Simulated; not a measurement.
The numbers below are computed, except where a source is named.
Ho+, 66 electrons, occupied as [Xe] 4f11 6s1.

Level of theory: scalar-relativistic Kohn-Sham, PBE, spin-polarised, spherical densities, point nucleus; open shells are filled with parallel spins first (spin-orbit coupling, left out, can overturn this in heavy ions) (a radial shooting solver on a logarithmic mesh with Libxc functionals).

Energy parts (hartree):
| part | energy |
|---|---|
| total | -12616.1865 |
| kinetic | 13645.8815 |
| electron-nucleus | -30904.5334 |
| Hartree | 4912.6511 |
| exchange-correlation | -270.1858 |

Orbitals (lengths in bohr, moments of r in powers of bohr):
| orbital | occ. | eigenvalue (hartree) | <r^2> | <r^4> | <1/r> |
|---|---|---|---|---|---|
| 1s up | 1 | -2039.856 | 0.0005880 | 9.248e-07 | 76.07 |
| 1s down | 1 | -2039.855 | 0.0005880 | 9.248e-07 | 76.07 |
| 2s up | 1 | -341.3877 | 0.009167 | 0.0001446 | 17.69 |
| 2s down | 1 | -341.3865 | 0.009167 | 0.0001446 | 17.69 |
| 2p up | 3 | -302.4384 | 0.007441 | 0.0001095 | 16.38 |
| 2p down | 3 | -302.4375 | 0.007441 | 0.0001095 | 16.38 |
| 3s up | 1 | -76.44681 | 0.06038 | 0.005497 | 6.516 |
| 3s down | 1 | -76.40203 | 0.06034 | 0.005489 | 6.519 |
| 3p up | 3 | -64.54674 | 0.06073 | 0.005797 | 6.097 |
| 3p down | 3 | -64.50206 | 0.06068 | 0.005786 | 6.099 |
| 3d up | 5 | -49.45403 | 0.05075 | 0.004568 | 5.781 |
| 3d down | 5 | -49.41991 | 0.05069 | 0.004556 | 5.783 |
| 4s up | 1 | -15.32857 | 0.3039 | 0.1343 | 2.750 |
| 4s down | 1 | -15.23169 | 0.3039 | 0.1344 | 2.749 |
| 4p up | 3 | -11.41317 | 0.3443 | 0.1776 | 2.518 |
| 4p down | 3 | -11.31750 | 0.3445 | 0.1778 | 2.517 |
| 4d up | 5 | -6.12715 | 0.4129 | 0.2788 | 2.222 |
| 4d down | 5 | -6.03271 | 0.4137 | 0.2804 | 2.220 |
| 4f up | 7 | -0.39001 | 0.9682 | 3.321 | 1.610 |
| 4f down | 4 | -0.30671 | 1.047 | 4.158 | 1.585 |
| 5s up | 1 | -2.11377 | 1.827 | 5.011 | 1.041 |
| 5s down | 1 | -2.06411 | 1.848 | 5.124 | 1.033 |
| 5p up | 3 | -1.20764 | 2.614 | 10.87 | 0.8622 |
| 5p down | 3 | -1.16892 | 2.643 | 11.10 | 0.8553 |
| 6s up | 1 | -0.34271 | 14.91 | 335.4 | 0.3441 |
| 6s down | 0 | -0.30618 | 14.63 | 323.3 | 0.3478 |

The highest occupied level is 4f down at -8.346 eV. The density falls to 0.001 e/bohr^3 at r = 4.39 bohr. Spin moment in Bohr magnetons: 4. Summed over all electrons, <r^2> = 53.18 bohr^2, which gives a Langevin (diamagnetic) susceptibility term of -42.1 x 10^-6 cm^3/mol. For comparison, the ionisation energy in NIST's Atomic Spectra Database is 11.78 eV (semi-empirical). In exact Kohn-Sham theory the highest level is minus the ionisation energy, but local and semilocal functionals leave it too shallow, through self-interaction and a potential that decays too fast; potentials with the right tail come closer.

Cost: the run behind this took 0.42 s on one thread (processor not recorded).
